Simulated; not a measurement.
# Which is lower?

The two ends of one reaction step of CH11N3Si, singlet (PBE0-D4/def2-TZVP).

A:

```
16
angstrom
Si 0.2917 1.3377 -1.2939
N 0.6115 -0.3264 -1.1488
H -0.2236 1.7214 0.0578
H 1.4391 2.2472 -1.5977
N -0.7652 1.6002 -2.6193
H 1.0376 -2.2602 1.9915
N 0.7421 -1.3201 1.7613
C -0.6680 -1.1294 2.0718
H 0.7866 -0.7424 -0.2362
H 1.0168 -0.8494 -1.9070
H -1.6599 1.1413 -2.6696
H -0.7676 2.4837 -3.1008
H 1.3170 -0.6895 2.3058
H -0.9586 -0.1120 1.8038
H -1.2659 -1.8051 1.4574
H -0.9332 -1.2971 3.1238
```

B:

```json
{"atom": "Si1", "x (Å)": "-0.7530", "y (Å)": "1.2155", "z (Å)": "-0.0667"}
{"atom": "N2", "x (Å)": "0.8464", "y (Å)": "-1.5617", "z (Å)": "-1.7249"}
{"atom": "H3", "x (Å)": "-2.0392", "y (Å)": "0.4541", "z (Å)": "-0.0978"}
{"atom": "H4", "x (Å)": "-1.0715", "y (Å)": "2.5993", "z (Å)": "0.4014"}
{"atom": "N5", "x (Å)": "0.1025", "y (Å)": "1.4072", "z (Å)": "-1.5250"}
{"atom": "H6", "x (Å)": "0.7441", "y (Å)": "-1.3021", "z (Å)": "-0.7460"}
{"atom": "N7", "x (Å)": "0.2314", "y (Å)": "0.2568", "z (Å)": "0.9808"}
{"atom": "C8", "x (Å)": "-0.2841", "y (Å)": "-0.4059", "z (Å)": "2.1613"}
{"atom": "H9", "x (Å)": "0.2036", "y (Å)": "-2.3213", "z (Å)": "-1.9099"}
{"atom": "H10", "x (Å)": "1.7835", "y (Å)": "-1.9225", "z (Å)": "-1.8521"}
{"atom": "H11", "x (Å)": "0.3787", "y (Å)": "0.5799", "z (Å)": "-2.0433"}
{"atom": "H12", "x (Å)": "-0.0175", "y (Å)": "2.2256", "z (Å)": "-2.0960"}
{"atom": "H13", "x (Å)": "1.1836", "y (Å)": "0.5753", "z (Å)": "1.0907"}
{"atom": "H14", "x (Å)": "-0.3403", "y (Å)": "0.2434", "z (Å)": "3.0447"}
{"atom": "H15", "x (Å)": "-1.2950", "y (Å)": "-0.7685", "z (Å)": "1.9592"}
{"atom": "H16", "x (Å)": "0.3268", "y (Å)": "-1.2753", "z (Å)": "2.4235"}
```

Basis: def2-TZVPP; cores frozen in the correlated methods. B3LYP uses VWN-RPA correlation.

Which structure is lower at CCSD(T), and by how much? (An estimate is asked for; the value comes from the calculation.)

Computed: B, by 4.5 kJ/mol (electronic energy, against the other). By their contacts, A is a complex of SiN₂H₆ ([NH2][SiH2][NH2]) + CH₅N ([CH3][NH2]) and B is a complex of CH₈N₂Si ([CH3][NH][SiH2][NH2]) + NH₃.

Do the other methods give the same order? (Judge from chemistry; the calculation decides.)

Computed: Not all: HF gives the other order.

```csv
method,E(B) − E(A) (kJ/mol)
SPW92,-7.7
PBE-D4,-5.2
BLYP-D4,-5.9
r2SCAN-D4,-4.0
B97M-V,-4.2
PBE0-D4,-4.0
B3LYP-D4,-4.4
r2SCAN0-D4,-3.3
BHLYP-D4,-3.1
CAM-B3LYP-D4,-3.0
wB97X-V,-3.0
wB97M-V,-4.0
B2PLYP,-1.6
PBE-QIDH,-3.1
RPA on PBE,-4.5
HF,5.0
MP2,-5.2
CCSD,-2.9
CCSD(T),-4.5
```

The T1 diagnostic stays at or below 0.010.

Labels in which every atom is bracketed show which atoms are joined, not bond orders.

For scale, one of the runs: CCSD(T)/def2-TZVPP, 320 basis functions, launched by `dft run in.yaml --threads 8 --pin off --events-out ev --progress --plain --max-ram 19148MiB`. The run took 4.4 min on 8 CPU threads of an Arm Neoverse V2 (shared host), with 13 GiB of host memory at its peak.
